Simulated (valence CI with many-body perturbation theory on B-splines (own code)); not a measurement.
Hs102+: magnetic and hyperfine properties of the levels

Computed by configuration interaction combined with many-body perturbation theory (CI+MBPT): four valence electrons over a frozen Dirac-Fock core [He], radial functions for each j: 11 s, 11 p, 9 d, 7 f, 5 g, 2 h, 1 i, with the one-electron correlation potential Σ1 (screened to all orders), the two-electron term Σ2, the three-electron term Σ3, Breit, model QED; selected single and double excitations, second order for the rest (own B-spline code, finite nucleus).

The last digits are not significant, and no measured levels were compared; by estimate large intervals hold to a few tenths of a per cent, small ones and those within an open d or f shell to about a per cent. Among the levels kept, up to 270 cm⁻¹ of a level comes from second order outside the variational space, and about a tenth of that is noise between levels of different J, which matters for small intervals.

A/g_I is the dipole constant over the nuclear g factor μ/I (μ in nuclear magnetons, uniformly magnetised nucleus), B/Q the quadrupole constant per barn. Both hold the static response of the core; the bare values leave it out. Large factors of s and p1/2 electrons are usually good to 5 to 10 %; those of open d and f shells near neutrality can be off by tens of per cent, and small factors of p3/2, d and f electrons come from cancelling terms and can be off by a factor of two or in sign, in half-filled shells by more. B is blank for J = 1/2, where it vanishes, and for nearly pure S terms. Energies count from the lowest level. Levels with J = 0 are left out.

Levels are named by their leading jj configuration (3d3/2^4 stands for four electrons in 3d with j = 3/2), which in mixed levels can hold well under half, so a name can repeat and another be missing. Letters in brackets count levels of one name in rising energy.

```
                     Level  E (eV)      g  A/g_I (MHz)  A/g_I bare  B/Q (MHz/b)  B/Q bare
    (2s^2 2p1/2 2p3/2) J=1    9157  1.432    -1.59e+07   -1.58e+07      3240000   3240000
    (2s^2 2p1/2 2p3/2) J=2    9168  1.076     2.18e+07    2.18e+07      6350000   6360000
    (2s 2p1/2^2 2p3/2) J=2    9710  1.417     5.17e+07    5.13e+07      6390000   6400000
    (2s 2p1/2^2 2p3/2) J=1    9866  1.092    -4.59e+07   -4.53e+07      3400000   3400000
        (2s^2 2p3/2^2) J=2   18432  1.251      3000000     3050000       130000    130000
(2s 2p1/2 2p3/2^2) J=2 [a]   18845  1.507     3.32e+07    3.29e+07       407000    407000
    (2s 2p1/2 2p3/2^2) J=3   18884  1.238     4.82e+07    4.79e+07        -9560     -9630
(2s 2p1/2 2p3/2^2) J=2 [b]   19063  0.992     -4690000    -4400000      -281000   -281000
(2s 2p1/2 2p3/2^2) J=1 [a]   19065  1.272    -5.76e+07   -5.70e+07     -1670000  -1680000
(2s 2p1/2 2p3/2^2) J=1 [b]   19071  1.212     1.31e+08    1.30e+08      1340000   1340000
     (2p1/2^2 2p3/2^2) J=2   19649  1.255      2830000     2970000       126000    126000
       (2s^2 2p1/2 3s) J=1   27381  1.245     6.82e+07    6.79e+07       -28100    -28100
    (2s^2 2p1/2 3p1/2) J=1   27526  0.576     5.16e+07    5.15e+07        -6510     -6510
       (2s 2p1/2^2 3s) J=1   27903  1.923     1.28e+08    1.27e+08         5050      5050
    (2s 2p1/2^2 3p1/2) J=1   28070  1.255     1.11e+08    1.10e+08        -9940     -9940
          (2s 2p3/2^3) J=2   28236  1.403     5.22e+07    5.18e+07     -6570000  -6580000
          (2s 2p3/2^3) J=1   28392  1.102    -4.63e+07   -4.57e+07     -3090000  -3090000
       (2p1/2 2p3/2^3) J=1   28879  1.432    -1.62e+07   -1.60e+07     -3240000  -3250000
       (2p1/2 2p3/2^3) J=2   28890  1.073     2.19e+07    2.19e+07     -6610000  -6620000
    (2s^2 2p1/2 3p3/2) J=2   30278  1.108     2.04e+07    2.04e+07      2140000   2140000
    (2s^2 2p1/2 3p3/2) J=1   30281  1.488    -1.85e+07   -1.84e+07      1080000   1080000
    (2s^2 2p1/2 3d3/2) J=2   30382  0.707     2.01e+07    2.01e+07       417000    418000
    (2s^2 2p1/2 3d3/2) J=1   30409  0.820    -1.91e+07   -1.90e+07       207000    208000
    (2s 2p1/2^2 3p3/2) J=2   30803  1.446     4.99e+07    4.94e+07      2130000   2130000
    (2s 2p1/2^2 3p3/2) J=1   30819  1.148    -4.85e+07   -4.80e+07      1090000   1090000
    (2s 2p1/2^2 3d3/2) J=1   30911  0.480    -4.91e+07   -4.86e+07       201000    202000
    (2s 2p1/2^2 3d3/2) J=2   30913  1.050     5.01e+07    4.96e+07       397000    399000
    (2s^2 2p1/2 3d5/2) J=3   30971  1.063     1.33e+07    1.33e+07       377000    379000
    (2s^2 2p1/2 3d5/2) J=2   30971  1.274    -1.24e+07   -1.24e+07       331000    332000
    (2s 2p1/2^2 3d5/2) J=3   31484  1.289     3.33e+07    3.30e+07       373000    375000
    (2s 2p1/2^2 3d5/2) J=2   31508  1.043    -3.29e+07   -3.26e+07       299000    301000
```

Run time: the calculation behind this took 2.8 min of wall time on one thread of Arm Neoverse V2. The host was shared, so the time is rough.
